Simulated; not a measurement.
Results of a calculation; reference values are marked as such.
Rb4+, 33 electrons, occupied as [Ar] 3d10 4s2 4p2 4f1 (not the ground configuration).

Level of theory: Dirac Kohn-Sham, LDA (Slater exchange, Perdew-Wang correlation), spin-unpolarised, spherical densities, point nucleus; open shells are shared between the two j in proportion to 2j + 1 (a radial shooting solver on a logarithmic mesh with Libxc functionals).

Energy parts (eV):
total: -80862.207
kinetic: 83145.558
electron-nucleus: -193419.330
Hartree: 32003.055
exchange-correlation: -2591.491

Orbitals (lengths in bohr, moments of r in powers of bohr; <r^-3> diverges for s and p1/2):
| orbital | occ. | eigenvalue (eV) | <1/r> | <r^-3> |
|---|---|---|---|---|
| 1s1/2 | 2 | -15067.55 | 37.83 | - |
| 2s1/2 | 2 | -2066.177 | 8.492 | - |
| 2p1/2 | 2 | -1881.538 | 8.470 | - |
| 2p3/2 | 4 | -1820.834 | 8.158 | 1564 |
| 3s1/2 | 2 | -357.3051 | 2.824 | - |
| 3p1/2 | 2 | -291.0490 | 2.717 | - |
| 3p3/2 | 4 | -281.8658 | 2.642 | 239.0 |
| 3d3/2 | 4 | -165.3620 | 2.415 | 32.10 |
| 3d5/2 | 6 | -163.7915 | 2.395 | 30.94 |
| 4s1/2 | 2 | -84.2327 | 1.011 | - |
| 4p1/2 | 0.666667 | -66.6800 | 0.9117 | - |
| 4p3/2 | 1.33333 | -65.4005 | 0.8945 | 33.56 |
| 4d3/2 | 0 | -39.5204 | 0.6887 | 3.155 |
| 4d5/2 | 0 | -39.3680 | 0.6857 | 3.056 |
| 4f5/2 | 0.428571 | -20.1125 | 0.3894 | 0.1116 |
| 4f7/2 | 0.571429 | -20.1100 | 0.3893 | 0.1114 |
| 5s1/2 | 0 | -32.8779 | 0.4615 | - |

The highest occupied level is 4f7/2 at -20.110 eV. The configuration is held as typed, so some empty levels lie below it. The density falls to 0.001 e/bohr^3 at r = 3.99 bohr. Summed over all electrons, <r^2> = 25.44 bohr^2, which gives a Langevin (diamagnetic) susceptibility term of -20.1 x 10^-6 cm^3/mol.

Cost: the run behind this took 0.11 s of wall time on one thread (processor not recorded).
